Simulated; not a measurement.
A nudged elastic band was laid between two geometries of BF2H3O (7 atoms, charge 0, multiplicity 1).

Theory: UKS PBE-D4/6-31G.

```yaml
movable_images: 7
climbing_image: yes
spring: 5.0 eV/Å²
optimiser: quadratic models (default)
start_path: through a guess of the saddle point
force_threshold: 0.03 eV/Å
iteration_limit: 60
end_points: relaxed
```

First end point:

```xyz
7
Properties=species:S:1:pos:R:3
B -0.469 -0.341 -0.506
H -0.019 -0.604 -1.583
F -0.720 -1.408 0.386
F -1.395 0.723 -0.419
H 0.662 1.344 0.576
O 0.879 0.405 0.365
H 1.063 -0.120 1.181
```

Last end point:

```xyz
7
Properties=species:S:1:pos:R:3
B -0.841 -0.482 0.578
H 1.405 0.800 -2.042
F -1.198 -1.783 0.377
F -1.784 0.494 0.341
H 1.325 0.410 -1.405
O 0.426 -0.190 1.007
H 0.668 0.751 1.145
```

What changes between the two ends?

Bonds broken: B1–H2, H5–O6. Bonds formed: H2–H5. BF2H3O becomes BF2HO + H2.

Give the energies along the band, and the barrier.

The run converged. The highest image is number 4 of 0 to 8, 1.28 eV above the first end and 1.82 eV above the last; the last end lies 0.53 eV below the first. Neighbouring images differ by up to 1.3 eV, so the band resolves the path poorly. A vibrational analysis at the climbing image gives one clearly imaginary mode, 1319i cm⁻¹: a first-order saddle point. The orbitals stay closed-shell, which can raise the energy where a bond breaks towards radicals; this wasn't checked here. Limits of this set-up: no polarisation functions.

| image | path coordinate (Å) | energy (eV) | B1–H2 (Å) | H5–O6 (Å) | H2–H5 (Å) |
| --- | --- | --- | --- | --- | --- |
| 0 | 0.00 | 0.00 | 1.20 | 0.99 | 2.99 |
| 1 | 0.70 | 0.02 | 1.20 | 0.98 | 2.76 |
| 2 | 1.41 | 0.05 | 1.20 | 0.98 | 2.46 |
| 3 | 2.11 | 0.24 | 1.22 | 0.99 | 1.88 |
| 4 | 2.82 | 1.28 | 1.39 | 1.29 | 1.04 |
| 5 | 3.51 | -0.06 | 2.00 | 1.96 | 0.76 |
| 6 | 4.21 | -0.49 | 2.63 | 2.56 | 0.75 |
| 7 | 4.90 | -0.53 | 3.25 | 2.72 | 0.75 |
| 8 | 5.60 | -0.53 | 3.68 | 2.64 | 0.75 |

What is the geometry of the highest image?


```xyz
7
Properties=species:S:1:pos:R:3:forces:R:3
B -0.448 -0.268 -0.134 0.00 0.01 0.00
H 0.242 -0.014 -1.309 0.00 0.00 0.00
F -0.796 -1.603 -0.087 0.00 0.00 0.00
F -1.464 0.676 0.016 0.00 0.00 0.00
H 0.905 0.276 -0.556 0.00 0.00 0.00
O 0.828 0.093 0.715 0.00 0.00 0.00
H 0.734 0.839 1.355 0.00 0.00 0.00
```

The run took 6.5 min on 1 thread of Intel(R) Xeon(R) Processor @ 2.50GHz (Skylake/Cascade Lake), with other jobs on the host, peak memory 0.11 GiB.
